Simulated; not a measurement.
A CCSD(T) single point on C$_{3}$H$_{7}$ClSi, SMILES `C[Si@H]1C[C@H]1Cl`.

```yaml
crystal:
  periodic: [false, false, false]
  atoms:
    - {symbol: C, position_ang: [-1.776588, -0.097610, 0.500569]}
    - {symbol: Si, position_ang: [0.059361, -0.089242, 0.768408]}
    - {symbol: C, position_ang: [1.180789, -0.753017, -0.546646]}
    - {symbol: C, position_ang: [1.150298, 0.781537, -0.451048]}
    - {symbol: Cl, position_ang: [0.487410, 1.652051, -1.836741]}
    - {symbol: H, position_ang: [-2.254003, 0.702378, 1.070641]}
    - {symbol: H, position_ang: [-2.218002, -1.048294, 0.806948]}
    - {symbol: H, position_ang: [-1.988569, 0.061721, -0.558494]}
    - {symbol: H, position_ang: [0.518476, -0.125551, 2.175801]}
    - {symbol: H, position_ang: [0.706211, -1.162554, -1.433889]}
    - {symbol: H, position_ang: [2.135318, -1.222403, -0.330142]}
    - {symbol: H, position_ang: [2.076400, 1.245783, -0.131405]}
basis:
  gaussian: {orbitals: def2-TZVPP}
correlation: {method: ccsd_t}
```

```sh
$ dft run in.yaml --threads 4 --pin off --events-out ev --progress --plain --max-ram 10444MiB
```

Output of the program, abridged:

```
Functional definition: HF
1587 factors; integrals over basis functions are off by at most 1.2e-3 eV
mean field evaluation 1: about -23565.0788 eV, gradient 3.5e1 eV
mean field evaluation 2: about -23565.3819 eV, gradient 3.5e1 eV
mean field evaluation 4: about -23568.8311 eV, gradient 4.1e0 eV
mean field evaluation 8: about -23568.8962 eV, gradient 2.8e-1 eV
mean field -23568.89659968 eV, -866.1409744665 hartree, gradient 1.7e-6 eV, S^2 0.000000; 0 other end points of the search recorded, 0 dependent functions left out
13 core orbitals not correlated: weight in the atoms' cores, before any rotation towards them, 1.000 or more for the frozen orbitals, at most 0.000 for the correlated occupied ones
reference -23568.89659968 eV, -866.1409744665 hartree; 15, 15 occupied and 247, 247 virtual orbitals, 1587 factors
second order -22.50212059 eV of doubles, -0.00000000 eV of singles
cycle   1  -23.36157672 eV  change   -8.6e-1 eV  update   9.7e-2
cycle   2  -23.93489573 eV  change   -5.7e-1 eV  update   2.8e-2
cycle   3  -24.02512902 eV  change   -9.0e-2 eV  update   1.2e-2
cycle   4  -24.01933100 eV  change    5.8e-3 eV  update   3.3e-3
cycle   5  -24.01924806 eV  change    8.3e-5 eV  update   1.4e-3
cycle   6  -24.01916087 eV  change    8.7e-5 eV  update   4.8e-4
cycle   7  -24.01904334 eV  change    1.2e-4 eV  update   1.8e-4
cycle   8  -24.01906301 eV  change   -2.0e-5 eV  update   6.0e-5
cycle   9  -24.01906872 eV  change   -5.7e-6 eV  update   2.2e-5
perturbative correction -1.05006957 eV, -0.0385893449 hartree
Total energy: -23593.96573797 eV, -867.0622483062 hartree
```

It took 3.3 min on 4 threads of an Arm Neoverse V1 on a shared host, with 7.2 GiB of host memory at the peak.

Correlation energy per correlated electron: -0.836 eV. T1 diagnostic: 0.0104.
